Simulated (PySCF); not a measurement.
The same groups moved round the core (styrene silyl+vinyl). Isolated molecules, 0 K electronic values unless said otherwise. One relaxed conformer stands for each flexible species; it need not be the lowest. Strings in code marks are SMILES.

Computed with B3LYP-D3(BJ)/def2-TZVP // B3LYP-D3(BJ)/def2-SVP run with PySCF 2.14.0. B3LYP has the VWN-RPA correlation part, as in Gaussian. Excitations are Tamm–Dancoff values on a coarser integration grid. The basis has no diffuse functions, so Rydberg states are missing or too high.

```
species                                                                       brightest of the four lowest singlets (TDA) (eV)  S1–T1 gap (TDA) (eV)  LUMO (eV)  S1 oscillator strength
----------------------------------------------------------------------------  ------------------------------------------------  --------------------  ---------  ----------------------
`c1c(ccc(c1)[SiH3])C(C=C)=C` (C–C–C–C torsion -170°, C–C–C–C torsion -127°)                                               5.00                  1.73      -1.40                   0.103
`[SiH3]c1cccc(C(C=C)=C)c1` (C–C–C–C torsion 171°, C–C–C–C torsion 126°)                                                   5.04                  1.69      -1.32                   0.004
`C=C/C(=C/c1ccccc1)[SiH3]` (C–C–C–Si torsion -10°, C–C–C–C torsion -148°)                                                 4.48                  1.82      -1.79                   0.978
`C(/C=C(\[SiH3])c1ccccc1)=C` (C–C–C–C torsion -178°, Si–C–C–C torsion -142°)                                              4.46                  1.82      -1.79                   0.738
`C=C/C=C\c1ccc([SiH3])cc1` (C–C–C–C torsion 175°, C–C–C–C torsion 148°)                                                   4.40                  1.74      -1.80                   0.902
`C=C/C=C/c1cccc([SiH3])c1` (C–C–C–C torsion -180°, C–C–C–C torsion 1°)                                                    4.52                  1.79      -1.85                   0.371
`C=C/C=C\c1cccc([SiH3])c1` (C–C–C–C torsion -175°, C–C–C–C torsion -146°)                                                 4.55                  1.72      -1.67                   0.008
`C=C/C=C/c1ccccc1[SiH3]` (C–C–C–C torsion 180°, C–C–C–C torsion -11°)                                                     4.37                  1.90      -1.90                   0.789
```
